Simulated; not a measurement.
Trial structure: [B3H4O3]+ (intended: SMILES B1OB[OH+]BO1), all coordinates scaled by 1.25.

```xyz
10

B     -1.3245     1.4696    -0.3448
O     -1.8176    -0.1547    -0.1136
B     -0.8251    -1.4187     0.1879
O      0.9416    -1.0447     0.2545
B      1.5212     0.6503    -0.0100
O      0.3609     1.7725    -0.2751
H     -2.2841     2.5293    -0.6083
H     -1.2616    -2.7921     0.3969
H      1.7354    -1.9227     0.5077
H      2.9540     0.9114     0.0049
```
Charge +1, spin multiplicity 1.

### Question
Does this structure survive relaxation with PBE0/def2-TZVP, restricted, and what comes out?

### Answer
After 9 energy evaluations the energy has fallen by 239.3 kcal/mol and the intended bonds are there. Against the start: Newly counted as bonds: B1–H7 (1.45 → 1.18 Å), B3–O4 (1.81 → 1.47 Å), B3–H8 (1.46 → 1.18 Å), O4–B5 (1.81 → 1.47 Å), O4–H9 (1.21 → 0.97 Å), B5–H10 (1.46 → 1.18 Å). The end point (C2v): minimum.

Final geometry:
```xyz
10

B     -1.0725     1.1893    -0.2877
O     -1.4797    -0.1203    -0.0814
B     -0.6924    -1.1556     0.1589
O      0.7422    -0.8229     0.1992
B      1.2413     0.5471    -0.0118
O      0.2908     1.4386    -0.2377
H     -1.8496     2.0510    -0.4960
H     -0.9740    -2.2872     0.3420
H      1.3828    -1.5333     0.3712
H      2.4113     0.6935     0.0432
```

Bonds are judged by distance (1.2 times the sum of covalent radii, 1.32 for bridging hydrogen, 1.5 where pieces are held stiffly; atoms across a flat four-ring of two O, N, S or halogen bridges, and doubly bridged s-block atoms, are not joined).
